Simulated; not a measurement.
Reactions of `OBB[SiH3]`.

Isolated molecules relaxed with PBE0-D4/def2-TZVP; ΔE leaves out vibrations. CBS: MP2 limit from def2 TZ/QZ plus the TZ coupled-cluster correction, frozen cores. This one scheme is used for every species. DFT in def2-TZVPP. def2 core potentials past Kr. For Sb, Sc, Se outer-core shells are correlated without core-valence functions, which leaves a few kJ/mol of doubt a bond. Scalar relativity is left out up to krypton. One conformer a species, not always the lowest.

```tsv
reaction	CCSD(T)/CBS(def2) (kcal/mol)
`OBB[SiH3]` + `[SiH3]S[SiH2]S` → `[SiH3]S[SiH2]S[SiH3]` + `BBO`	-18.7
`OBB[SiH3]` + `F[SiH2]S[SiH3]` → `FBB[SiH3]` + `O[SiH2]S[SiH3]`	9.1
`OBB[SiH3]` + `OC(O)=[Se]` → `OC(=[Se])O[SiH3]` + `BBO`	-22.2
`OBB[SiH3]` + `[OH][Sc]([Cl])[Cl]` → `[SiH3][O][Sc]([Cl])[Cl]` + `BBO`	-28.1
`OBB[SiH3]` + `[SiH3]SS` → `[SiH3]BS[SiH3]` + `OBS`	?
`OBB[SiH3]` + `C=C=C=O` → `O=C=C=C[SiH3]` + `BBO`	?
`OBB[SiH3]` + `CC[SiH2]F` → `F[SiH2]C[SiH3]` + `CBBO`	?
`OBB[SiH3]` + `[SiH3]C[O][SbH2]` → `O[BH][SbH2]` + `[SiH3]BOC[SiH3]`	-39.9
`OBB[SiH3]` + `CN(C)[SiH2]O` → `CN([SiH3])[SiH2]O` + `CBBO`	-31.0
`OBB[SiH3]` + `OCS` → `[SiH3]BOCS` + `BO`	-39.4
```

(1) Fill in the missing values. (Estimate.)

Largest T1 diagnostic: 0.018, for `C=C=C=O`.

Results:

(1) Computed: `OBB[SiH3]` + `[SiH3]SS` → `[SiH3]BS[SiH3]` + `OBS`: -55.2 kcal/mol; `OBB[SiH3]` + `C=C=C=O` → `O=C=C=C[SiH3]` + `BBO`: -1.8 kcal/mol; `OBB[SiH3]` + `CC[SiH2]F` → `F[SiH2]C[SiH3]` + `CBBO`: -15.4 kcal/mol.

Wall times of runs on species here (5 to 14 atoms): PBE0-D4/def2-TZVPP single point (27 runs), 0.65 to 10 s each on 2 to 4 threads, plus one NVIDIA H100 GPU for 2 of the runs; PBE0-D4/def2-TZVP vibrational analysis (19 runs), 13 s to 8.5 min each on 2 to 4 threads, plus one NVIDIA H100 GPU for one of the runs. They ran on various AMD EPYC, Arm Neoverse and Intel Xeon processors (where recorded). Some hosts and some GPUs were shared, so the times are rough. The program was a development build.
